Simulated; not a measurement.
The gradient vanishes at this geometry of NbF3.

```xyz
4

Nb    -0.0269    -0.0479    -0.0004
F      1.8263     0.0651     0.0211
F     -0.8388     1.6222    -0.0074
F     -0.9605    -1.6393    -0.0133
```
Charge 0, spin multiplicity 1.

Question: Minimum or saddle, according to PBE0/def2-TZVP with def2 ECPs, unrestricted?

Answer: Minimum. Modes (cm⁻¹): 45, 126, 161, 641, 655, 720. At this level the state lies 3.45 kcal/mol above the end found at multiplicity 3. With <S²> = 0.73, this M_S = 0 solution mixes singlet and triplet and is not a pure singlet. Spin–orbit coupling is left out, which matters for heavy atoms.
